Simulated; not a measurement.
Effect of the nuclear size on neutral curium, [Rn] 5f7 6d1 7s2. All-electron calculation, Dirac Kohn-Sham, PBE, spin-unpolarised, spherical densities, finite nucleus; open shells fill j = l - 1/2 first; Fermi nuclear charge, rms radius 5.8153 fm. Program: a radial shooting solver on a logarithmic mesh with Libxc functionals. The rms radius is varied about that value; shifts are against it.

rms radius (fm)  total energy shift (eV)  density at nucleus (e/bohr^3)  1s1/2 shift (meV)  2s1/2 shift (meV)  6s1/2 shift (meV)  6p1/2 shift (meV)  7s1/2 shift (meV)  6d3/2 shift (meV)  7p1/2 (empty) shift (meV)
4.6697                              -196                      9.948e+06             -74700             -13200              -42.3              0.797              -2.64               2.73                       1.16
5.4955                             -56.2                      8.984e+06             -21500              -3780              -12.2              0.225             -0.758              0.785                      0.333
5.8153                                 0                      8.671e+06              0.000              0.000              0.000              0.000              0.000              0.000                      0.000
6.0944                              50.0                       8.42e+06              19100               3360               10.8             -0.198              0.674             -0.699                     -0.296
6.6178                               146                      7.995e+06              55900               9830               31.6             -0.573               1.97              -2.04                     -0.865

Slopes of the eigenvalues against <r^2> in GHz/fm^2, as finite differences over the two radii next to the reference (eigenvalue slopes, not the field-shift constants of lines): 1s1/2 1410000, 2s1/2 249000, 6s1/2 801, 6p1/2 -14.8, 7s1/2 49.9, 6d3/2 -51.7, 7p1/2 (empty) -21.9.

Run times: 5 timed runs behind this needed 0.25 s of wall time each, on one thread (processor not recorded).
